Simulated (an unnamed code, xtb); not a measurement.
Two isomers of CH9PSSi2

We compare X, `CS[Si@H]([SiH3])P`, a singlet, with Y, `CS[SiH2][SiH2]P`, a singlet. Both are isolated molecules in the gas phase, relaxed with PBE0-D3(BJ)/def2-SVP, each in the lowest conformer that the search found.

**Question.** Which of the two would you expect CCSD(T)/def2-SVP + ΔMP2/def2-TZVPP electronic energies to favour?

**Answer.** Structure X; the calculation gives E(Y) − E(X) = +1.37 kcal/mol.

How the difference moves with the method:

```json
{"level": "GFN2-xTB", "geometry": "GFN2-xTB", "E(Y) − E(X) (kcal/mol)": "−0.61", "departure from the last row (kcal/mol)": "−1.98", "job, with rough time for the two": "optimisation"}
{"level": "HF/STO-3G", "geometry": "GFN2-xTB", "E(Y) − E(X) (kcal/mol)": "−0.25", "departure from the last row (kcal/mol)": "−1.62", "job, with rough time for the two": "single point, 0.36 s"}
{"level": "r2SCAN-D4/def2-SVP", "geometry": "GFN2-xTB", "E(Y) − E(X) (kcal/mol)": "+1.11", "departure from the last row (kcal/mol)": "−0.26", "job, with rough time for the two": "single point, 4.2 s"}
{"level": "PBE0-D3(BJ)/def2-SVP", "geometry": "PBE0-D3(BJ)/def2-SVP", "E(Y) − E(X) (kcal/mol)": "+1.52", "departure from the last row (kcal/mol)": "+0.15", "job, with rough time for the two": "optimisation, 54 s"}
{"level": "HF/def2-SVP", "geometry": "PBE0-D3(BJ)/def2-SVP", "E(Y) − E(X) (kcal/mol)": "+0.87", "departure from the last row (kcal/mol)": "−0.50", "job, with rough time for the two": "part of the CCSD(T) run"}
{"level": "MP2/def2-SVP", "geometry": "PBE0-D3(BJ)/def2-SVP", "E(Y) − E(X) (kcal/mol)": "+1.77", "departure from the last row (kcal/mol)": "+0.40", "job, with rough time for the two": "part of the CCSD(T) run"}
{"level": "CCSD(T)/def2-SVP", "geometry": "PBE0-D3(BJ)/def2-SVP", "E(Y) − E(X) (kcal/mol)": "+1.37", "departure from the last row (kcal/mol)": "0.00", "job, with rough time for the two": "single point"}
{"level": "CCSD(T)/def2-SVP + ΔMP2/def2-TZVPP", "geometry": "PBE0-D3(BJ)/def2-SVP", "E(Y) − E(X) (kcal/mol)": "+1.37", "departure from the last row (kcal/mol)": "", "job, with rough time for the two": "single point, 41 s"}
```

As drawn, both hold the same kinds of bond in the same numbers.

GFN2-xTB puts the two in the other order. HF/STO-3G finds them nearly level. The largest departure from CCSD(T)/def2-SVP + ΔMP2/def2-TZVPP is that of GFN2-xTB, 1.98 kcal/mol. The last row adds to CCSD(T) the change of the MP2 difference between the two basis sets, here 0.00 kcal/mol.

With thermal terms from frequencies at re-optimised GFN2-xTB minima (ideal gas, soft modes damped towards free rotors, one conformer each, 298.15 K, 1 atm): on the last row, ΔE + ΔZPE = +1.65, ΔH = +1.45, ΔG = +1.88 kcal/mol.

The correlated steps freeze 21 core orbitals. Mirror images aren't counted in ΔG. Run with the unnamed code, xtb 6.7.1; the last row on 4 threads of Arm Neoverse V1 on a shared host.

Wall time of the runs with 14 atoms in the input: unnamed code (10 runs), 0.18 to 29 s each. They ran on 4 threads of Arm Neoverse V1. Each time covers all that its run computed. The machines were shared, so the times are rough. The unnamed code was a development build.
